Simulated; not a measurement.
`CBC[SeH]` + PH₃ → `CBP` + `C[SeH]` at 700 K and 1 bar (ligand exchange at a B–C bond).

Calculated with an electronic-structure code (gas phase, PBE0-D4/def2-TZVP geometries, no zero-point term in ΔE). CCSD(T)/CBS is the MP2 limit (def2-TZVPP, def2-QZVPP) plus CCSD(T) − MP2 in def2-TZVPP, frozen cores. This one scheme is used for every species. For Se outer-core shells are correlated without core-valence functions, which leaves a few kJ/mol of doubt a bond. Scalar relativity is left out up to krypton. One conformer a species, not always the lowest. Close contacts that the SMILES don't draw, and that count in the energies: Se···B 2.35 Å in `CBC[SeH]`.

| species | CCSD(T)/CBS energy (Eh) | H − E (kJ/mol) | S (J/(mol·K)) |
| --- | --- | --- | --- |
| `CBC[SeH]` | -2505.82004 | 296.6 | 438.0 |
| PH₃ | -342.72256 | 91.5 | 248.3 |
| `CBP` | -407.38441 | 235.4 | 389.6 |
| `C[SeH]` | -2441.15625 | 157.6 | 325.3 |

H − E and S are ideal-gas, rigid-rotor, harmonic terms from PBE0-D4/def2-TZVP, for one conformer and one mirror image of each species. 1 Eh = 2625.50 kJ/mol, R = 8.31446 J/(mol·K).

**Question.** By hand: ΔE, ΔH, ΔS and ΔG.

**Answer.** ΔE = (-407.38441) + (-2441.15625) − (-2505.82004) − (-342.72256) = 0.00194 Eh = 5.1 kJ/mol. Δ(H − E) = 235.4 + 157.6 − 296.6 − 91.5 = 4.9, so ΔH = 10.0 kJ/mol. ΔS = 389.6 + 325.3 − 438.0 − 248.3 = 28.6 J/(mol·K). ΔG = 10.0 − 700 × (28.6)/1000 = -10.0 kJ/mol.

**Question.** By hand: the equilibrium constant, and the temperature at which ΔG would vanish if ΔH and ΔS stayed fixed.

**Answer.** log₁₀ K = −ΔG/(RT ln 10) = 0.7. ΔG = 0 at ΔH/ΔS = 350 K.

TΔS isn't small against ΔH here. A doubt of 5 kJ/mol in ΔE shifts log₁₀ K by 0.4 here. Other conformers and mirror images would add mixing entropy, several J/(mol·K) or more a flexible species. These are equilibria of isolated gas molecules and say nothing of rates. Largest T1 diagnostic: 0.015 (customary marks: 0.02 for closed shells, 0.045 for open ones).

Wall times of runs on species here (4 to 11 atoms): PBE0-D4/def2-TZVPP single point (4 runs), 0.65 to 2.6 s each on 2 to 4 threads; CCSD(T)/def2-QZVPP single point, 10 s on 2 threads; MP2/def2-QZVPP single point (3 runs), 9.5 to 21 s each on 2 to 4 threads; PBE0-D4/def2-TZVP relaxation (4 runs), 2.5 to 21 s each on 2 to 4 threads; CCSD(T)/def2-TZVPP single point (4 runs), 1 s to 2.2 min each on 2 to 4 threads; PBE0-D4/def2-TZVP vibrational analysis (4 runs), 8.5 s to 2 min each on 2 to 4 threads. They ran on Arm Neoverse V2 or Intel Xeon Platinum 8375C (where recorded). Some hosts were shared, and the program was a development build.
